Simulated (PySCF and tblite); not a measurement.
Computed ¹H and ¹³C shifts (ppm) of 4 molecules with 5 carbons each, averaged over conformers at 298.15 K: GIAO PBE0/pcSseg-1 on GFN2-xTB geometries, unscaled, against TMS (¹H), TMS (¹³C) at the same level; H on other atoms than carbon is left out (PySCF, tblite).

P. ¹H: 7.91 (1H), 7.11 (1H), 6.71 (1H), 5.45 (1H) ¹³C: 156.6 (1C), 153.8 (1C), 140.6 (1C), 120.9 (1C), 106.8 (1C)
Q. ¹H: 6.37 (1H), 2.47 (2H), 1.97 (2H), 1.19 (3H) ¹³C: 128.6 (1C), 120.8 (1C), 46.6 (1C), 34.5 (1C), 8.7 (1C)
R. ¹H: 5.22 (2H), 1.62 (6H) ¹³C: 125.5 (1C), 90.3 (2C), 14.9 (2C)
S. ¹H: 4.03 (1H), 3.46 (1H), 2.94 (2H), 2.81 (2H), 2.67 (1H) ¹³C: 124.9 (1C), 45.0 (1C), 40.6 (2C), 29.9 (1C)

The molecules:
1. C₅H₇NS₂, SMILES N#CC1CSCSC1
2. C₅H₇NSi, SMILES N#C/C=C\C=C/[SiH3]
3. C5H8F4, SMILES CCC(F)(F)CC(F)F
4. C5H8F4, SMILES C[C@H](F)C(F)(F)[C@H](C)F

Question: Which spectrum belongs to which molecule?

Answer: P is 2; Q is 3; R is 4; S is 1.

Assigned:
1. [N:1]#[C:2][CH:3]1[CH2:4][S:5][CH2:6][S:7][CH2:8]1: ¹³C: 124.9 (C2), 45.0 (C6), 40.6 (C4/C8), 29.9 (C3) ppm.
2. [N:1]#[C:2]/[CH:3]=[CH:4]\[CH:5]=[CH:6]/[SiH3:7]: ¹³C: 156.6 (C4), 153.8 (C5), 140.6 (C6), 120.9 (C2), 106.8 (C3) ppm.
3. [CH3:1][CH2:2][C:3]([F:4])([F:5])[CH2:6][CH:7]([F:8])[F:9]: ¹³C: 128.6 (C3), 120.8 (C7), 46.6 (C6), 34.5 (C2), 8.7 (C1) ppm.
4. [CH3:1][C@H:2]([F:3])[C:4]([F:5])([F:6])[C@H:7]([CH3:8])[F:9]: ¹³C: 125.5 (C4), 90.3 (C2/C7), 14.9 (C1/C8) ppm.

Unscaled shifts at such levels can be off by 15 ppm or more for ¹³C and 0.8 ppm for ¹H.

For scale, the study of N#CC1CSCSC1 took 65 s on 1 thread of Arm Neoverse N1, on a host shared with other jobs (rough), launched as `OMP_NUM_THREADS=1 python ens_run.py task.json out`.
